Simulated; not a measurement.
Ti(C5H4Me)2(SH)2 (C12H16S2Ti). Total charge 0; singlet. Geometry PBE-D4/def2-SVP; atoms count from 1.

```tsv
atom	x (Å)	y (Å)	z (Å)
C1	-0.118	-0.279	-2.372
C2	0.864	0.007	-3.465
C3	-0.153	-1.434	-1.525
C4	-1.279	-1.336	-0.664
C5	-1.956	-0.114	-0.966
C6	-1.247	0.524	-2.018
C7	-0.072	-0.555	2.165
C8	0.036	-2.034	2.390
C9	1.017	0.368	2.229
C10	0.526	1.674	1.991
C11	-0.887	1.584	1.786
C12	-1.251	0.218	1.920
S13	2.321	-0.487	-0.389
S14	0.417	2.602	-1.015
Ti15	0.130	0.440	-0.027
H16	1.021	1.097	-3.578
H17	0.489	-0.392	-4.433
H18	1.844	-0.459	-3.251
H19	0.575	-2.253	-1.537
H20	-1.577	-2.078	0.084
H21	-2.871	0.261	-0.493
H22	-1.515	1.481	-2.480
H23	-0.913	-2.558	2.163
H24	0.288	-2.253	3.449
H25	0.839	-2.468	1.759
H26	2.056	0.092	2.437
H27	1.124	2.592	1.985
H28	-1.559	2.417	1.551
H29	-2.266	-0.189	1.838
H30	3.061	0.245	0.491
H31	1.057	3.286	-0.025
```

Single mean-field runs in def2-TZVP are fitted with def2-universal-jkfit.

Estimate the Mulliken populations of the heavy atoms from the PBE0/def2-TZVP orbitals of the program.


| atom | charge (e) | d electrons |
| --- | --- | --- |
| C1 | 0.09 | – |
| C2 | -0.41 | – |
| C3 | -0.12 | – |
| C4 | -0.16 | – |
| C5 | -0.11 | – |
| C6 | -0.15 | – |
| C7 | 0.18 | – |
| C8 | -0.45 | – |
| C9 | -0.25 | – |
| C10 | -0.14 | – |
| C11 | -0.07 | – |
| C12 | -0.18 | – |
| S13 | -0.40 | – |
| S14 | -0.37 | – |
| Ti15 | 0.23 | 2.68 |
Mulliken values depend strongly on the basis.

And the Mayer bond orders between heavy atoms (over 0.3)?

C1–Ti15 0.32 (2.46 Å); C3–Ti15 0.31 (2.42 Å); C4–Ti15 0.40 (2.35 Å); C5–Ti15 0.38 (2.35 Å); C6–Ti15 0.31 (2.42 Å); C7–Ti15 0.30 (2.42 Å); C9–Ti15 0.34 (2.43 Å); C10–Ti15 0.33 (2.40 Å); C11–Ti15 0.33 (2.37 Å); C12–Ti15 0.35 (2.40 Å); S13–Ti15 1.10 (2.41 Å); S14–Ti15 1.17 (2.39 Å); C1–C2 0.97 (1.50 Å); C1–C3 1.22 (1.43 Å); C1–C6 1.23 (1.43 Å); C3–C4 1.25 (1.42 Å); C4–C5 1.18 (1.43 Å); C5–C6 1.27 (1.42 Å); C7–C8 0.95 (1.50 Å); C7–C9 1.18 (1.43 Å); C7–C12 1.21 (1.43 Å); C9–C10 1.25 (1.42 Å); C10–C11 1.21 (1.43 Å); C11–C12 1.26 (1.42 Å).
